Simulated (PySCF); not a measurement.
Isomers of C4H6FNO, mass 103.043 u with the commonest isotopes. Method used: PBE0/def2-SVPD in PySCF (dipole) on a GFN2-xTB geometry, gas phase. One conformer each, none proved a minimum here; rigid rotors.

**Question.** Order these by dipole moment, smallest first.
A. `[CH3:1][O:2][C@@H:3]([F:4])[CH2:5][C:6]#[N:7]` with C1–O2–C3–F4 70°, O2–C3–C5–C6 76°
B. `[CH2:1]=[C:2]([F:3])[CH2:4][NH:5][CH:6]=[O:7]` with C1–C2–C4–N5 -106°, C2–C4–N5–C6 108°, C4–N5–C6–O7 4°
C. `[CH3:1][O:2][C@@:3]([CH3:4])([F:5])[C:6]#[N:7]` with C1–O2–C3–C4 179°

**Answer.** B (2.29 D), C (2.47 D), A (2.84 D).

**Question.** Order these by rotational constant A, largest first.
A. `[CH3:1][O:2][C@@:3]([CH3:4])([F:5])[C:6]#[N:7]` with C1–O2–C3–C4 179°
B. `[CH2:1]=[C:2]([F:3])[CH2:4][NH:5][CH:6]=[O:7]` with C1–C2–C4–N5 -106°, C2–C4–N5–C6 108°, C4–N5–C6–O7 4°
C. `[CH3:1][O:2][C@@H:3]([F:4])[CH2:5][C:6]#[N:7]` with C1–O2–C3–F4 70°, O2–C3–C5–C6 76°

**Answer.** B (5464 MHz), C (4511 MHz), A (3068 MHz).

**Question.** Order these by out-of-plane moment Σ m c² = (Ia + Ib − Ic)/2, smallest first.
A. `[CH2:1]=[C:2]([F:3])[CH2:4][NH:5][CH:6]=[O:7]` with C1–C2–C4–N5 -106°, C2–C4–N5–C6 108°, C4–N5–C6–O7 4°
B. `[CH3:1][O:2][C@@:3]([CH3:4])([F:5])[C:6]#[N:7]` with C1–O2–C3–C4 179°
C. `[CH3:1][O:2][C@@H:3]([F:4])[CH2:5][C:6]#[N:7]` with C1–O2–C3–F4 70°, O2–C3–C5–C6 76°

**Answer.** C (13.32 u·Å²), A (19.03 u·Å²), B (50.68 u·Å²).

| SMILES | point group | Ia (u·Å²) | Ib (u·Å²) | Ic (u·Å²) | κ | μa (D) | μb (D) | μc (D) |
| --- | --- | --- | --- | --- | --- | --- | --- | --- |
| CO[C@@H](F)CC#N | C1 | 112.04 | 295.58 | 380.97 | -0.76 | 2.72 | 0.80 | 0.10 |
| C=C(F)CNC=O | C1 | 92.49 | 323.31 | 377.75 | -0.89 | 1.37 | 1.83 | 0.17 |
| CO[C@@](C)(F)C#N | C1 | 164.71 | 190.45 | 253.79 | 0.23 | 2.03 | 1.06 | 0.94 |

Timing: 3 timed runs behind this (TDDFT PBE0/def2-SVPD; inputs of 13 atoms) took 18 to 27 s of wall time each, on one thread of Arm Neoverse V2 or Intel Xeon 6975P-C. The hosts were shared with other jobs, which can slow a run.
